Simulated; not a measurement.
The same group exchange along the group B, Ga, In.

Calculated with an electronic-structure code (gas phase, PBE0-D4/def2-TZVP geometries, no zero-point term in ΔE). CBS: MP2 limit from def2 TZ/QZ plus the TZ coupled-cluster correction, frozen cores. This one scheme is used for every species. Functionals use def2-TZVPP. def2 core potentials past Kr. For Ga, In outer-core shells are correlated without core-valence functions, which leaves a few kJ/mol of doubt a bond. Scalar relativity is left out up to krypton. Each species was taken in one conformer, which may not be the lowest.

```csv
reaction,PBE0-D4 (kJ/mol)
`COB(N)F` + `CC(N)(N)F` → `COB(N)N` + `CC(N)(F)F`,52
`C[O][Ga]([NH2])[F]` + `CC(N)(N)F` → `C[O][Ga]([NH2])[NH2]` + `CC(N)(F)F`,48
`C[O][In]([NH2])[F]` + `CC(N)(N)F` → `C[O][In]([NH2])[NH2]` + `CC(N)(F)F`,48
```

Q: Give the CCSD(T)/CBS values in the same order. (Best estimate.)

A: Computed: 59, 49, 51 kJ/mol.

Largest T1 diagnostic: 0.016, for `C[O][In]([NH2])[F]`.

Wall times of runs on species here: PBE0-D4/def2-TZVP vibrational analysis (6 runs), 48 s to 8.5 min each. They ran on 2 to 4 threads of various AMD EPYC, Arm Neoverse and Intel Xeon processors, plus one NVIDIA H100 GPU for one of the runs. Shared hosts and GPUs; development build.
